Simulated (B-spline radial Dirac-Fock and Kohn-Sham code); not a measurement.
# How the binding energies of Bk add up

System: atomic berkelium, configuration [Rn] 5f8 6d1 7s2 (not the ground configuration); nuclear rms radius 5.8153 fm (A = 247).

Method: ΔSCF Dirac-Fock with Breit, self-energy and vacuum polarisation, finite nucleus, configuration average. Computed with an atomic code on a B-spline grid. Correlation and solid-state effects are left out. Energies are counted from the vacuum level.

All terms are in eV, carry their sign (relaxation lowers the binding energy) and add up to the binding energy; ⟨r⟩ is the mean radius of the orbital in the initial state.

```
  subshell  −ε (Koopmans)  relaxation    Gaunt  retardation      QED  binding energy  ⟨r⟩ (bohr)
    K (1s)       132559.7     -112.54  -640.72        62.34  -309.87        131558.9       0.013
   L1 (2s)        25471.6      -68.53   -80.19         6.37   -53.11         25276.2       0.052
L2 (2p1/2)        24582.9      -74.77  -134.55        12.24    -5.58         24380.2       0.042
L3 (2p3/2)        19581.4      -67.56   -82.71        20.32    -7.25         19444.2       0.053
   M1 (3s)         6631.9      -40.42   -16.26         1.33   -12.47          6564.0       0.136
M2 (3p1/2)         6226.6      -42.18   -27.10         1.98    -1.69          6157.6       0.127
M3 (3p3/2)         5047.2      -38.18   -16.13         4.19    -1.99          4995.1       0.147
M4 (3d3/2)         4417.4      -42.12   -12.06         1.21     0.83          4365.2       0.126
M5 (3d5/2)         4187.3      -40.85    -8.50         1.32     0.28          4139.5       0.132
   N1 (4s)         1792.7      -20.71    -3.85         0.32    -3.37          1765.1       0.293
N2 (4p1/2)         1605.7      -20.95    -6.51         0.45    -0.37          1578.3       0.291
N3 (4p3/2)         1286.3      -18.84    -3.47         1.03    -0.47          1264.5       0.328
N4 (4d3/2)          990.4      -19.24    -2.05         0.17     0.26           969.6       0.322
N5 (4d5/2)          932.5      -18.63    -1.19         0.21     0.12           913.0       0.333
N6 (4f5/2)          542.3      -19.73     0.00        -0.11     0.25           522.7       0.318
N7 (4f7/2)          526.7      -19.40     0.39        -0.10     0.19           507.8       0.324
   O1 (5s)          426.6       -9.93    -0.87         0.06    -0.86           415.0       0.606
O2 (5p1/2)          348.8       -9.61    -1.45         0.09    -0.06           337.8       0.627
O3 (5p3/2)          269.0       -8.40    -0.68         0.23    -0.09           260.1       0.703
O4 (5d3/2)          152.1       -7.52    -0.25         0.01     0.08           144.5       0.776
O5 (5d5/2)          139.9       -7.15    -0.07         0.02     0.05           132.7       0.804
 O6,7 (5f)          14.89       -4.51     0.15        -0.03     0.05           10.54       1.178
   P1 (6s)          69.46       -3.17    -0.15         0.01    -0.17           65.98       1.339
P2 (6p1/2)          43.91       -2.84    -0.22         0.01     0.00           40.86       1.480
P3 (6p3/2)          29.92       -2.15    -0.08         0.03     0.00           27.73       1.734
 P4,5 (6d)           4.84       -0.59     0.01         0.00     0.01            4.26       3.179
   Q1 (7s)           6.00       -0.29    -0.01         0.00    -0.01            5.69       4.021
```

For the deepest level, K (1s), the Breit terms make up -0.440 % of the binding energy, QED -0.236 % and orbital relaxation -0.086 %.

Spin-orbit splittings: 2p 4936.0 eV, 3p 1162.5 eV, 3d 225.7 eV, 4p 313.8 eV, 4d 56.60 eV, 4f 14.89 eV, 5p 77.67 eV, 5d 11.74 eV.
